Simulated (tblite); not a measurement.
Species: C6H12GeOSi.
Atom-mapped SMILES: `[CH2:1]=[CH:2][C:3]1=[CH:4][CH2:5][Ge@@H:6]([O:7][SiH3:8])[CH2:9]1` (hydrogens: H10, H11 on C1; H12 on C2; H13 on C4; H14, H15 on C5; H16 on Ge6; H17, H18, H19 on Si8; H20, H21 on C9)

Computed with GFN2-xTB (tblite), gas phase: L-BFGS steps from a force-field or distance-geometry start until the largest atomic force falls under 0.01 eV/Å.

Step 7: E = -726.4331 eV
```
atom  x, y, z in Å  |  force x, y, z in eV/Å
C1     -3.0753    0.9611   -1.1354    0.099  -0.097   0.084
C2     -2.7382   -0.0120   -0.2919   -0.077   0.037  -0.047
C3     -1.4058   -0.2600    0.2273    0.044   0.119  -0.083
C4     -1.1604   -1.2667    1.0728    0.060  -0.183   0.099
C5      0.2129   -1.5465    1.6090   -0.063  -0.043   0.033
Ge6     1.2665   -0.1045    0.7793    0.140   0.030   0.106
O7      2.5220   -0.6244   -0.3567    0.097  -0.039  -0.108
Si8     3.4404    0.5280   -1.0615   -0.086  -0.206   0.053
C9     -0.2698    0.6380   -0.2014   -0.137   0.001  -0.007
H10    -2.3554    1.6656   -1.5160   -0.001   0.004   0.009
H11    -4.0847    1.0897   -1.4841   -0.034  -0.039   0.022
H12    -3.4927   -0.7037    0.0626   -0.053   0.029  -0.024
H13    -1.9517   -1.9279    1.4027   -0.036   0.029  -0.051
H14     0.5453   -2.5561    1.3669   -0.069  -0.028  -0.110
H15     0.2236   -1.4792    2.6984   -0.080   0.013   0.022
H16     1.9929    0.8416    1.7240    0.011   0.013   0.050
H17     4.3413   -0.1292   -1.9989   -0.129  -0.109   0.093
H18     4.0993    1.1582    0.0706    0.313   0.282  -0.004
H19     2.5049    1.4568   -1.6897    0.093   0.202  -0.200
H20    -0.1445    0.6163   -1.2838    0.011  -0.130  -0.047
H21    -0.4794    1.6719    0.0573   -0.102   0.116   0.110
```

Step 8: E = -726.4450 eV
```
atom  x, y, z in Å  |  force x, y, z in eV/Å
C1     -3.0741    0.9606   -1.1351    0.055  -0.012   0.012
C2     -2.7384   -0.0118   -0.2916   -0.040  -0.047   0.022
C3     -1.4037   -0.2594    0.2273    0.007   0.011   0.001
C4     -1.1597   -1.2701    1.0733    0.018  -0.039  -0.001
C5      0.2129   -1.5508    1.6117   -0.084   0.017  -0.014
Ge6     1.2684   -0.1033    0.7789    0.052   0.021   0.182
O7      2.5227   -0.6223   -0.3536    0.115  -0.050  -0.127
Si8     3.4409    0.5267   -1.0601   -0.015  -0.016   0.025
C9     -0.2694    0.6430   -0.2026   -0.170  -0.107   0.046
H10    -2.3543    1.6680   -1.5173   -0.054  -0.057   0.042
H11    -4.0858    1.0889   -1.4838    0.029  -0.041   0.038
H12    -3.4940   -0.7059    0.0640    0.008   0.087  -0.055
H13    -1.9552   -1.9292    1.4018    0.007   0.051  -0.066
H14     0.5403   -2.5611    1.3664   -0.041  -0.021  -0.098
H15     0.2190   -1.4839    2.7014   -0.058   0.012   0.005
H16     1.9978    0.8425    1.7251   -0.005  -0.002   0.039
H17     4.3400   -0.1404   -2.0002   -0.186  -0.060   0.157
H18     4.1120    1.1701    0.0721    0.200   0.172  -0.160
H19     2.5063    1.4670   -1.6986    0.207   0.065  -0.102
H20    -0.1479    0.6134   -1.2852    0.028  -0.095  -0.039
H21    -0.4866    1.6750    0.0576   -0.073   0.111   0.090
```

Problem. Estimate the geometry and energy of step 9. (The exact step hangs on the optimiser's Hessian estimate; all steps are aligned on step 8, rigid shifts and turns removed.)

Solution. E = -726.4557 eV, largest force 0.303 eV/Å
```
atom  x, y, z in Å  |  force x, y, z in eV/Å
C1     -3.0728    0.9600   -1.1349    0.028  -0.015   0.015
C2     -2.7386   -0.0127   -0.2907   -0.001  -0.032   0.016
C3     -1.4022   -0.2599    0.2282   -0.053  -0.006   0.008
C4     -1.1592   -1.2728    1.0728   -0.018   0.009  -0.017
C5      0.2117   -1.5545    1.6139   -0.071   0.044  -0.045
Ge6     1.2709   -0.1019    0.7818   -0.043   0.000   0.159
O7      2.5251   -0.6223   -0.3532    0.077  -0.040  -0.081
Si8     3.4410    0.5258   -1.0581    0.058   0.164   0.001
C9     -0.2718    0.6464   -0.2030   -0.121  -0.123   0.082
H10    -2.3540    1.6691   -1.5177   -0.066  -0.079   0.053
H11    -4.0858    1.0872   -1.4826    0.053  -0.038   0.040
H12    -3.4955   -0.7062    0.0643    0.021   0.092  -0.057
H13    -1.9583   -1.9295    1.3997    0.036   0.057  -0.072
H14     0.5351   -2.5656    1.3639   -0.021   0.006  -0.074
H15     0.2137   -1.4877    2.7041   -0.042  -0.001  -0.017
H16     2.0020    0.8434    1.7271   -0.002  -0.004   0.043
H17     4.3354   -0.1515   -1.9984   -0.198  -0.036   0.179
H18     4.1272    1.1841    0.0701    0.093   0.072  -0.279
H19     2.5117    1.4773   -1.7087    0.280  -0.043  -0.018
H20    -0.1503    0.6088   -1.2869    0.028  -0.054   0.020
H21    -0.4943    1.6792    0.0596   -0.037   0.028   0.043
```

The energy changes by -0.0107 eV. The first-order estimate −F·Δx gives -0.0143 eV and the mean of the old and new forces, exact on a quadratic surface, -0.0106 eV. The step makes an angle of 50° with the force vector and moves no atom by more than 0.021 Å.

The cost below is that of the whole relaxation. On an Arm Neoverse V1 with one thread, on a shared host, this took 2.3 s.
